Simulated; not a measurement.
Values are calculated unless marked as measured or tabulated.
Species: Cf50+. Configuration: [Kr] 4d10 4f2.

Code: a radial shooting solver on a logarithmic mesh with Libxc functionals. Model: scalar-relativistic Kohn-Sham, exchange-only LDA, spin-polarised, spherical densities, point nucleus; open shells are filled with parallel spins first (spin-orbit coupling, left out, can overturn this in heavy ions).

Energy parts (eV):
part                   energy
total              -849860.78
kinetic            1041493.33
electron-nucleus  -2065439.22
Hartree             185170.22
exchange            -11085.11

Orbitals (lengths in bohr, moments of r in powers of bohr; <r^-3> diverges for s and p1/2; r(max) is where P^2 peaks):
1s up: occ. 1; eigenvalue (eV) -138126.7; <r^4> 1.381e-07; r(max) 0.007190; <r> 0.01237
1s down: occ. 1; eigenvalue (eV) -138126.7; <r^4> 1.381e-07; r(max) 0.007190; <r> 0.01237
2s up: occ. 1; eigenvalue (eV) -28400.63; <r^4> 0.00001831; r(max) 0.04364; <r> 0.05192
2s down: occ. 1; eigenvalue (eV) -28400.39; <r^4> 0.00001830; r(max) 0.04364; <r> 0.05192
2p up: occ. 3; eigenvalue (eV) -23448.69; <r^4> 0.00001794; r(max) 0.03807; <r> 0.04936; <r^-3> 62500
2p down: occ. 3; eigenvalue (eV) -23448.46; <r^4> 0.00001794; r(max) 0.03807; <r> 0.04936; <r^-3> 62500
3s up: occ. 1; eigenvalue (eV) -9053.835; <r^4> 0.0006277; r(max) 0.1239; <r> 0.1335
3s down: occ. 1; eigenvalue (eV) -9049.733; <r^4> 0.0006270; r(max) 0.1238; <r> 0.1335
3p up: occ. 3; eigenvalue (eV) -7694.484; <r^4> 0.0007806; r(max) 0.1283; <r> 0.1390; <r^-3> 15790
3p down: occ. 3; eigenvalue (eV) -7690.071; <r^4> 0.0007796; r(max) 0.1282; <r> 0.1389; <r^-3> 15810
3d up: occ. 5; eigenvalue (eV) -6651.464; <r^4> 0.0005989; r(max) 0.1051; <r> 0.1267; <r^-3> 1647
3d down: occ. 5; eigenvalue (eV) -6647.954; <r^4> 0.0005978; r(max) 0.1050; <r> 0.1266; <r^-3> 1649
4s up: occ. 1; eigenvalue (eV) -3909.775; <r^4> 0.01007; r(max) 0.2675; <r> 0.2744
4s down: occ. 1; eigenvalue (eV) -3904.190; <r^4> 0.01009; r(max) 0.2676; <r> 0.2745
4p up: occ. 3; eigenvalue (eV) -3431.542; <r^4> 0.01334; r(max) 0.2858; <r> 0.2928; <r^-3> 5033
4p down: occ. 3; eigenvalue (eV) -3426.431; <r^4> 0.01337; r(max) 0.2859; <r> 0.2929; <r^-3> 5024
4d up: occ. 5; eigenvalue (eV) -3022.042; <r^4> 0.01430; r(max) 0.2829; <r> 0.2937; <r^-3> 512.3
4d down: occ. 5; eigenvalue (eV) -3016.944; <r^4> 0.01434; r(max) 0.2830; <r> 0.2939; <r^-3> 511.1
4f up: occ. 2; eigenvalue (eV) -2651.251; <r^4> 0.01086; r(max) 0.2330; <r> 0.2710; <r^-3> 127.1
4f down: occ. 0; eigenvalue (eV) -2645.118; <r^4> 0.01091; r(max) 0.2331; <r> 0.2712; <r^-3> 126.9

The highest occupied level is 4f up at -2651.3 eV. The density falls to 0.001 e/bohr^3 at r = 0.85 bohr.

The run behind this took 0.23 s (wall time) on one thread (processor not recorded).
